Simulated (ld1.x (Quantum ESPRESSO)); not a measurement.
**Logarithmic derivatives: mendelevium (Md), PAW**

Md (Z = 101), PAW, made with ld1.x (Quantum ESPRESSO) 7.5 (PBEsol, scalar-relativistic). Core [Xe] 4f14 5d10 5f12, reference 6s2 6p6 6d1 7s1 7p0 (charge +1). Waves: 6s (bound): rcut 1.55, rcutus 1.85 bohr; 7s (bound): rcut 1.55, rcutus 1.85 bohr; 6p (bound): rcut 2.30, rcutus 3.58 bohr; 7p (bound, empty): rcut 2.30, rcutus 3.58 bohr; 6d (bound): rcut 2.90, rcutus 4.00 bohr; 6d channel at 0.25 Ry: rcut 2.90, rcutus 4.00 bohr. Local part: all-electron potential smoothed inside 3.10 bohr (lloc = -1). Core correction: a·sin(br)/r model core, default radius (ld1.x builds one for every PAW set, though the input has nlcc=.false.). Augmentation charge: BESSEL, radius 1.30 bohr.

The phase is arctan(r·u′/u) with u = r·R(r), unwrapped; energies in Ry, scanned from -7 to 5 Ry. A pole is an energy at which the radial function vanishes at the test radius. The pseudo phase is shifted by a multiple of π to meet the all-electron one at the reference energy, and phase errors are pseudo minus all-electron; the curves can meet again beyond the range given. Levels narrower than the energy grid can be missing from the lists of poles. n/a: not evaluated, since a narrow level or a reset projector energy made the automatic matching unsafe.

```
channel  radius (bohr)  reference energy (Ry)  poles, all-electron  poles, pseudo  unbroken range about the reference energy with phases within 0.05 rad  phase error 1 Ry above the reference energy (rad)
      s           4.33                  -0.78          -0.46, 2.50    -0.46, 2.48                                                              below 4.0                                             -0.001
      p           4.33                  -0.41           0.40, 3.75     0.29, 1.41                                                                    n/a                                                n/a
      d           4.33                  -0.55          -0.41, 1.81    -0.41, 1.18                                                              below 0.5                                             -0.037
```

Phases in the p channel:

```tsv
E (Ry)	all-electron	pseudo
-7.00	1.479	1.479
-6.74	1.477	1.477
-6.48	1.475	1.475
-6.22	1.473	1.473
-5.96	1.471	1.471
-5.70	1.468	1.468
-5.44	1.465	1.465
-5.18	1.462	1.462
-4.92	1.459	1.459
-4.66	1.455	1.456
-4.40	1.451	1.452
-4.14	1.447	1.447
-3.88	1.442	1.442
-3.62	1.436	1.436
-3.36	1.429	1.430
-3.10	1.421	1.422
-2.84	1.410	1.411
-2.58	-1.709	-1.708
-2.32	-1.746	-1.746
-2.06	-1.764	-1.764
-1.80	-1.786	-1.786
-1.54	-1.816	-1.816
-1.28	-1.862	-1.862
-1.02	-1.943	-1.944
-0.76	-2.133	-2.135
-0.50	-2.873	-2.874
-0.24	-4.198	-4.202
0.02	-4.547	-4.561
0.28	-4.674	-4.710
0.54	-4.748	-4.875
0.80	-4.809	-7.056
1.06	-4.875	-7.746
1.32	-4.973	-7.835
1.58	-5.183	-7.881
1.84	-5.979	-7.916
2.10	-7.241	-7.948
2.36	-7.571	-7.981
2.62	-7.690	-8.020
2.88	-7.752	-8.072
3.14	-7.792	-8.152
3.40	-7.822	-8.296
3.66	-7.846	-8.629
3.92	-7.868	-9.492
4.18	-7.889	-10.295
4.44	-7.911	-10.595
4.70	-7.936	-10.727
4.96	-7.969	-10.800
```

Cost: the calculation behind this took 7.4 s of wall time on one thread (processor not recorded).
